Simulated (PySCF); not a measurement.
## What settings do to a single point of [Pb(NC)]+

The sound run of [Pb(NC)]+ (singlet) uses PySCF 2.14.0, RKS r2SCAN, Pb def2-SVP with ECP60, N def2-SVP, C def2-SVP; non-relativistic Hamiltonian with scalar-relativistic core potentials where named; density fitting; no spin-orbit coupling, grid (50, 194), threshold 1e-8 Eh and 55 cycles, at the relaxed geometry:

```xyz
3

Pb    0.0000    0.0000   -0.1975
N     0.0000    0.0000    1.9267
C     0.0000    0.0000    3.1285
```

There Pb1 has a Mulliken charge of 1.32 e and the dipole about the centre of mass is 4.04 D. Each run below changes one thing and starts from free metal ions and neutral atoms unless it says otherwise; with 55 cycles, smearing, a level shift and second-order steps follow where DIIS fails, and their cycles count. Energy shifts count from the sound run.

```json
{"change": "threshold 1e-06", "outcome": "converged", "cycles": "12", "energy shift (eV)": "0.0000", "largest force component (eV/Å)": "0.00", "charge on Pb1 (e)": "1.32", "dipole about the centre of mass (D)": "4.04"}
{"change": "N2 put 1.1 Å from Pb1, limit 73 cycles", "outcome": "not converged", "cycles": "73", "energy shift (eV)": "–", "largest force component (eV/Å)": "–", "charge on Pb1 (e)": "–", "dipole about the centre of mass (D)": "–"}
{"change": "grid (30, 86)", "outcome": "converged", "cycles": "12", "energy shift (eV)": "0.11", "largest force component (eV/Å)": "0.24", "charge on Pb1 (e)": "1.32", "dipole about the centre of mass (D)": "4.03"}
{"change": "spin (2S) set to 1, limit 57 cycles", "outcome": "refused", "cycles": "–", "energy shift (eV)": "–", "largest force component (eV/Å)": "–", "charge on Pb1 (e)": "–", "dipole about the centre of mass (D)": "–"}
```

How does the run with this change end: start from a density of up to 30 smeared cycles (not counted)?

outcome converged, cycles 8, energy shift (eV) 0.0000, largest force component (eV/Å) 0.00, charge on Pb1 (e) 1.32, dipole about the centre of mass (D) 4.04.

Forces carry noise of the integration grid, about 0.01 to 0.03 eV/Å.

No frequency check is given that shows the relaxed geometry to be a minimum.

Run times: 6 of the runs behind this (PySCF; inputs of 3 atoms; 1 unconverged or failed) lasted 2.3 to 14 s of wall time each (median 6.1 s), on 2 threads of Intel Xeon Platinum 8259CL (Skylake/Cascade Lake). The hosts were shared with other jobs, which can slow a run.
